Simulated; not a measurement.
The lutetium ion Lu+, configuration [Xe] 4f14 6s2. Method: Dirac Kohn-Sham, revPBE, spin-unpolarised, spherical densities, finite nucleus; Fermi nuclear charge, rms radius 5.37 fm; computed with a radial shooting solver on a logarithmic mesh with Libxc functionals.

Normalised radial functions P(r) = r R(r) (large component), r in bohr:

r,5p1/2,5p3/2,4f7/2
0.002053,0.0108,0.0033,0.0000
0.002804,0.0157,0.0058,0.0000
0.003801,0.0231,0.0100,0.0000
0.005151,0.0342,0.0172,0.0000
0.006981,0.0507,0.0290,0.0000
0.009461,0.0748,0.0476,0.0000
0.01282,0.1081,0.0755,0.0001
0.01738,0.1508,0.1145,0.0004
0.02355,0.1979,0.1622,0.0013
0.03217,0.2353,0.2091,0.0039
0.04361,0.2324,0.2277,0.0108
0.0591,0.1539,0.1817,0.0285
0.08009,-0.0180,0.0417,0.0701
0.1085,-0.2334,-0.1665,0.1580
0.1471,-0.3441,-0.3177,0.3199
0.1994,-0.1833,-0.2343,0.5684
0.2702,0.2181,0.1171,0.8667
0.3691,0.5097,0.4583,1.1166
0.5003,0.2905,0.3645,1.1831
0.678,-0.3408,-0.1807,1.0457
0.9189,-0.8896,-0.7611,0.7875
1.245,-0.9883,-0.9679,0.5134
1.688,-0.6933,-0.7569,0.2882
2.287,-0.3213,-0.3946,0.1368
3.1,-0.0957,-0.1357,0.0538
4.235,-0.0155,-0.0265,0.0155
5.74,-0.0012,-0.0027,0.0030
7.779,0.0000,-0.0001,0.0003
10.54,0.0000,0.0000,0.0000

5p1/2: eigenvalue -45.361 eV, 3 radial nodes at r = 0.0780, 0.232, 0.582 bohr, <r> = 1.31 bohr, 90 % of the charge inside 1.92 bohr. 5p3/2: eigenvalue -38.397 eV, 3 radial nodes at r = 0.0855, 0.248, 0.622 bohr, <r> = 1.42 bohr, 90 % of the charge inside 2.09 bohr. 4f7/2: eigenvalue -17.723 eV, 0 radial nodes, <r> = 0.729 bohr, 90 % of the charge inside 1.26 bohr.

Time and hardware: the calculation behind this took 0.17 s on one thread (processor not recorded).
